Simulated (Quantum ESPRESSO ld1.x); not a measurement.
Ac2+, 87 electrons, occupied as [Rn] 7p1 (not the ground configuration).

All-electron calculation, scalar-relativistic Kohn-Sham, LDA (Slater exchange, Perdew-Wang correlation), spin-polarised, spherical densities, point nucleus; open shells are filled with parallel spins first. Program: ld1.x of Quantum ESPRESSO 7.5.

Energy parts (eV):
part                      energy
total                  -699060.7
kinetic                 812052.9
electron-nucleus      -1760195.9
Hartree                 260820.5
exchange-correlation    -11738.2

Orbitals (lengths in bohr, moments of r in powers of bohr; <r^-3> diverges for s and p1/2):
orbital,occ.,eigenvalue (eV),<r^2>,<r>,<r^-3>
1s up,1,-107059.610,0.0002870,0.01432,-
1s down,1,-107059.603,0.0002870,0.01432,-
2s up,1,-19777.972,0.004308,0.06019,-
2s down,1,-19777.969,0.004308,0.06019,-
2p up,3,-16609.686,0.003793,0.05564,41300
2p down,3,-16609.681,0.003793,0.05564,41300
3s up,1,-4943.335,0.02762,0.1553,-
3s down,1,-4943.331,0.02762,0.1553,-
3p up,3,-4056.612,0.02928,0.1588,9887
3p down,3,-4056.608,0.02928,0.1588,9887
3d up,5,-3248.751,0.02432,0.1443,1131
3d down,5,-3248.747,0.02432,0.1443,1131
4s up,1,-1239.109,0.1288,0.3378,-
4s down,1,-1239.102,0.1288,0.3378,-
4p up,3,-949.166,0.1494,0.3628,2553
4p down,3,-949.160,0.1494,0.3628,2553
4d up,5,-644.576,0.1641,0.3775,263.9
4d down,5,-644.568,0.1641,0.3775,263.9
4f up,7,-316.639,0.1688,0.3788,57.71
4f down,7,-316.631,0.1688,0.3788,57.71
5s up,1,-278.413,0.5690,0.7134,-
5s down,1,-278.397,0.5689,0.7134,-
5p up,3,-190.628,0.7265,0.8044,575.8
5p down,3,-190.611,0.7265,0.8044,575.8
5d up,5,-95.674,1.050,0.9607,46.81
5d down,5,-95.649,1.049,0.9606,46.82
6s up,1,-56.112,2.813,1.588,-
6s down,1,-56.052,2.810,1.587,-
6p up,3,-35.189,4.203,1.936,93.57
6p down,3,-35.102,4.178,1.931,93.94
7p up,1,-11.329,22.86,4.543,16.39
7p down,0,-10.645,23.27,4.575,16.34

The highest occupied level is 7p up at -11.329 eV. Summed over all electrons, <r^2> = 75.28 bohr^2, which gives a Langevin (diamagnetic) susceptibility term of -59.6 x 10^-6 cm^3/mol.

Time and hardware: the run behind this took 0.88 s on one thread (processor not recorded).
